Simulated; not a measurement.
`[CH3][AlH][S]C` + `N#C[SiH2]Cl` → `C[S][AlH][Cl]` + `C[SiH2]C#N`  (redistribution)

Isolated molecules relaxed with PBE0-D4/def2-TZVP; ΔE leaves out vibrations. CCSD(T)/CBS adds triple-zeta CCSD(T) − MP2 to the extrapolated MP2 energy (def2 sets, frozen cores). DFT in def2-TZVPP. One conformer a species, not always the lowest.

`[CH3][AlH][S]C`:

Z-matrix (Å, degrees):
```
C
Al 1 1.951
H 1 1.095 2 111.6
H 1 1.093 2 111.1 3 120.1
H 1 1.095 2 111.7 3 -119.7
S 2 2.176 1 120.8 3 60.0
H 2 1.584 1 124.6 3 -120.0
C 6 1.821 2 103.6 1 0.0
H 8 1.089 6 108.8 2 120.6
H 8 1.089 6 108.8 2 -120.6
H 8 1.089 6 112.0 2 -0.0
```

`N#C[SiH2]Cl`:

Cartesian coordinates in Å:
```
N -0.581 -1.290 -1.998
C -0.276 -0.687 -1.065
Si 0.242 0.274 0.422
Cl -1.432 0.878 1.407
H 1.006 1.446 -0.046
H 1.040 -0.622 1.280
```

`C[S][AlH][Cl]`:

Cartesian coordinates in Å:
```
C 0.934 -0.385 -1.008
S 0.390 -1.074 0.591
Al -1.062 0.414 1.171
Cl -2.061 0.155 2.990
H 0.423 0.548 -1.247
H 2.006 -0.200 -0.959
H 0.728 -1.114 -1.790
H -1.358 1.657 0.252
```

`C[SiH2]C#N`:

Cartesian coordinates in Å:
```
C -0.159 1.249 -0.052
Si 0.598 -0.440 0.124
C -0.726 -1.717 -0.113
N -1.565 -2.493 -0.264
H -0.938 1.402 0.696
H -0.601 1.372 -1.042
H 0.605 2.018 0.083
H 1.161 -0.676 1.475
H 1.625 -0.716 -0.907
```

```
        level  ΔE (kcal/mol)
 CAM-B3LYP-D4          -20.2
     PBE-QIDH          -20.5
HF/def2-QZVPP          -22.0
MP2/CBS(def2)          -20.0
```

Problem. What does CCSD(T)/CBS give? (Estimate.)

Solution. The program gave: -20.1 kcal/mol. The listed levels differ from it by -0.1, -0.4, -1.9, 0.1 kcal/mol.

Largest T1 diagnostic among the species: 0.012.

In def2-TZVPP, CCSD(T) changes the Hartree–Fock value by +1.9 kcal/mol (the triples alone add +0.3 kcal/mol) and MP2 changes it by +2.0 kcal/mol. From BLYP to BHLYP (50 % exact exchange), in def2-TZVPP and without D4, ΔE moves by −1.4 kcal/mol.

CCSD(T)/CBS has its own doubt, a few kJ/mol and more with outer-core shells, so smaller differences from it don't rank the levels.

Wall-clock times of runs on species here (6 to 11 atoms): PBE0-D4/def2-TZVPP single point (4 runs), 2.1 to 3.9 s each; B3LYP-D4/def2-TZVPP single point (4 runs), 2.5 to 7 s each; PBE0-D4/def2-TZVP relaxation (4 runs), 15 s to 2 min each; PBE0-D4/def2-TZVP vibrational analysis (4 runs), 52 s to 4.1 min each. They ran on 2 threads of AMD EPYC 7R13 (where recorded). Some hosts were shared, and the program was a development build.
